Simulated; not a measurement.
All-electron atom: Li I in [He] 2s1.

All-electron calculation, non-relativistic Kohn-Sham, BLYP, spin-unpolarised, spherical densities, point nucleus; without spin polarisation the odd electron is poorly described. Program: a radial shooting solver on a logarithmic mesh with Libxc functionals.

Energy parts (eV):
| part | energy |
|---|---|
| total | -203.404 |
| kinetic | 202.249 |
| electron-nucleus | -466.335 |
| Hartree | 110.031 |
| exchange-correlation | -49.349 |

Orbitals (lengths in bohr, moments of r in powers of bohr; <r^-3> diverges for s and p1/2):
orbital  occ.  eigenvalue (eV)     <r>   <1/r>   <r^-3>
1s          2         -52.0610  0.5822   2.675        -
2s          1          -2.7538   3.886  0.3617        -
2p          0          -0.9854   5.160  0.2577  0.06374

The highest occupied level is 2s at -2.754 eV. Summed over all electrons, <r^2> = 19.07 bohr^2, which gives a Langevin (diamagnetic) susceptibility term of -15.1 x 10^-6 cm^3/mol. For comparison, the ionisation energy in NIST's Atomic Spectra Database is 5.392 eV (measured). In exact Kohn-Sham theory the highest level is minus the ionisation energy, but local and semilocal functionals leave it too shallow, through self-interaction and a potential that decays too fast; potentials with the right tail come closer. Virial ratio -V/T = 2.00572. The electron density at the nucleus is 14.12 e/bohr^3.

Run on one thread of a shared host, so times are rough (Arm Neoverse V2): 0.03 s of CPU time, 0.03 s wall, 13 iterations on 2597 mesh points.
